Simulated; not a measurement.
`BN=C=O` + dimethylamine → `BN(C)C` + `N=C=O` at 700 K and 1 bar (ligand exchange at a B–N bond).

Isolated molecules relaxed with PBE0-D4/def2-TZVP; ΔE leaves out vibrations. CCSD(T)/CBS is the MP2 limit (def2-TZVPP, def2-QZVPP) plus CCSD(T) − MP2 in def2-TZVPP, frozen cores. This one scheme is used for every species. One conformer a species, not always the lowest.

```tsv
species	CCSD(T)/CBS energy (Eh)	H − E (kJ/mol)	S (J/(mol·K))
`BN=C=O`	-193.93341	136.6	351.0
`CNC`	-135.00321	296.9	352.4
`BN(C)C`	-160.43703	343.5	394.2
`N=C=O`	-168.51995	89.3	283.6
```

H − E and S are ideal-gas, rigid-rotor, harmonic terms from PBE0-D4/def2-TZVP, for one conformer and one mirror image of each species. 1 Eh = 2625.50 kJ/mol, R = 8.31446 J/(mol·K).

Question: By hand: ΔE, ΔH, ΔS and ΔG.

Answer: ΔE = (-160.43703) + (-168.51995) − (-193.93341) − (-135.00321) = -0.02036 Eh = -53.5 kJ/mol. Δ(H − E) = 343.5 + 89.3 − 136.6 − 296.9 = -0.7, so ΔH = -54.2 kJ/mol. ΔS = 394.2 + 283.6 − 351.0 − 352.4 = -25.6 J/(mol·K). ΔG = -54.2 − 700 × (-25.6)/1000 = -36.3 kJ/mol.

Question: By hand: the equilibrium constant, and the temperature at which ΔG would vanish if ΔH and ΔS stayed fixed.

Answer: log₁₀ K = −ΔG/(RT ln 10) = 2.7. ΔG = 0 at ΔH/ΔS = 2117 K.

ΔH outweighs TΔS. A doubt of 5 kJ/mol in ΔE shifts log₁₀ K by 0.4 here. Other conformers and mirror images would add mixing entropy, several J/(mol·K) or more a flexible species. These are equilibria of isolated gas molecules and say nothing of rates. Largest T1 diagnostic: 0.018 (customary marks: 0.02 for closed shells, 0.045 for open ones).

Wall-clock times of runs on species here (4 to 12 atoms): PBE0-D4/def2-TZVPP single point (4 runs), 1.1 to 6 s each; MP2/def2-QZVPP single point (3 runs), 5 to 55 s each; CCSD(T)/def2-TZVPP single point (4 runs), 3.2 s to 3.8 min each; PBE0-D4/def2-TZVP relaxation (4 runs), 12 to 42 s each; CCSD(T)/def2-QZVPP single point, 28 s; PBE0-D4/def2-TZVP vibrational analysis (4 runs), 16 s to 5 min each. They ran on 2 threads of AMD EPYC 7R13 (where recorded). Some hosts were shared with other jobs. The program was a development build.
